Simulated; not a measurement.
Reactions of F₃GeHO (`[OH][Ge]([F])([F])[F]`).

Calculated with an electronic-structure code (gas phase, PBE0-D4/def2-TZVP geometries, no zero-point term in ΔE). CCSD(T)/CBS adds triple-zeta CCSD(T) − MP2 to the extrapolated MP2 energy (def2 sets, frozen cores). This one scheme is used for every species, atoms too. Functionals use def2-TZVPP. Open shells (•) are unrestricted, without spin–orbit coupling. Spin–orbit coupling would lower the free atoms: a little for Cl, F. For Ge, Se outer-core shells are correlated without core-valence functions, so the limit isn't a true one: a few kJ/mol of doubt a bond, and 10 to 20 or more in all where bonds break to atoms. Scalar relativity is left out up to krypton. Each species was taken in one conformer, which may not be the lowest.

```tsv
reaction	PBE-D4 (eV)	r2SCAN-D4 (eV)	CCSD(T)/def2-SVP (eV)	CCSD(T)/CBS(def2) (eV)
`[OH][Ge]([F])([F])[F]` + `C#N` → `N#[C][Ge]([F])([F])[F]` + H₂O	0.42	0.50	0.53	0.45
`[OH][Ge]([F])([F])[F]` + H₂ → `[OH][GeH]([F])[F]` + H–F	0.29	0.42	0.38	0.28
`[OH][Ge]([F])([F])[F]` + H₂O → `[OH][Ge]([OH])([F])[F]` + H–F	0.16	0.19	0.19	0.14
`[OH][Ge]([F])([F])[F]` → H• + `[O][Ge]([F])([F])[F]`•	5.49	5.44	5.36	5.74
`[OH][Ge]([F])([F])[F]` + H₂Se → `[F][Ge]([F])([F])[SeH]` + H₂O	-0.34	-0.23	-0.03	-0.25
`[OH][Ge]([F])([F])[F]` + SiH₄ → `[F][Ge]([F])([F])[SiH3]` + H₂O	-0.11	0.08	0.33	0.05
`[OH][Ge]([F])([F])[F]` → F• + `[OH][Ge]([F])[F]`•	5.49	5.48	5.45	5.80
`[OH][Ge]([F])([F])[F]` + NH₃ → `[NH2][Ge]([F])([F])[F]` + H₂O	0.11	0.15	0.15	0.08
`[OH][Ge]([F])([F])[F]` + Cl• → `[O][Ge]([F])([F])[F]`• + HCl	0.88	0.84	1.09	1.07
`[OH][Ge]([F])([F])[F]` + HCl → `[F][Ge]([F])([F])[Cl]` + H₂O	-0.31	-0.26	-0.15	-0.25
```

Largest T1 diagnostic: 0.015, for `[OH][Ge]([F])[F]`•.

Wall-clock times of runs on species here (2 to 8 atoms): PBE-D4/def2-TZVPP single point (18 runs), 0.1 to 12 s each; r2SCAN-D4/def2-TZVPP single point (18 runs), 0.2 to 28 s each; PBE0-D4/def2-TZVP relaxation (18 runs), 0.15 to 67 s each; PBE0-D4/def2-TZVP vibrational analysis (18 runs), 0.15 s to 1.8 min each. They ran on 2 to 4 threads of various AMD EPYC, Arm Neoverse and Intel Xeon processors (where recorded). Some hosts were shared with other jobs. The program was a development build.
